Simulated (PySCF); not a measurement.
C₃H₇Te (SMILES CC(C)[Te]), doublet, geometry from GFN2-xTB (core potentials on Te). Base run: PySCF with B3LYP/def2-SV(P).

The PySCF input:
```python
from pyscf import gto, scf, dft

mol = gto.Mole()
mol.atom = '''
    C    -0.54726951   -2.22431895   -0.32990957
    C     0.30993647   -1.05550925   -0.77014277
    C     1.78522249   -1.34898327   -0.59090088
    Te   -0.26138041    0.77827485    0.27427746
    H    -0.38522490   -2.44076777    0.72425986
    H    -0.28838461   -3.11561118   -0.90206782
    H    -1.60396862   -2.01620318   -0.48132581
    H     0.11006761   -0.83577690   -1.81942273
    H     2.01166899   -1.54126340    0.45606238
    H     2.06418373   -2.23274127   -1.16530555
    H     2.39610245   -0.51505980   -0.92890881
'''
mol.basis = 'def2-sv(p)'
mol.ecp = {'Te': 'def2-sv(p)'}
mol.spin = 1
mol.verbose = 4
mol.build()

mf = dft.UKS(mol)
mf.xc = 'b3lyp'
mf.kernel()
mf.analyze()
```

Variants of this job, named by their change:

```tsv
change	ΔE vs base (kcal/mol)	<S^2>	SCF cycles	dipole (D)
base	0.000	0.752	14	1.38
charge = 1; multiplicity = 3	184.1	2.004	14	-
charge = 0; multiplicity = 6	272.6	8.753	17	5.05
charge = 2; multiplicity = 2	554.2	0.888	23	-
charge = 1; multiplicity = 1	214.0	0.000	13	-
charge = 0; multiplicity = 4	86.8	3.753	15	0.35
reference = restricted open-shell	0.421	0.750	14	1.38
charge = -1; multiplicity = 1	-37.26	0.000	12	-
```

Open shells are given as the SCF converged; they aren't shown to be the lowest states, and a large step between rows can be another state.

All states are at the same geometry, so the differences are vertical. Another spin state of an ion may lie lower. Anions depend strongly on diffuse functions, and one that lies above the neutral species isn't bound at this level. A row whose <S^2> is well above S(S+1) is a mixture of spin states.
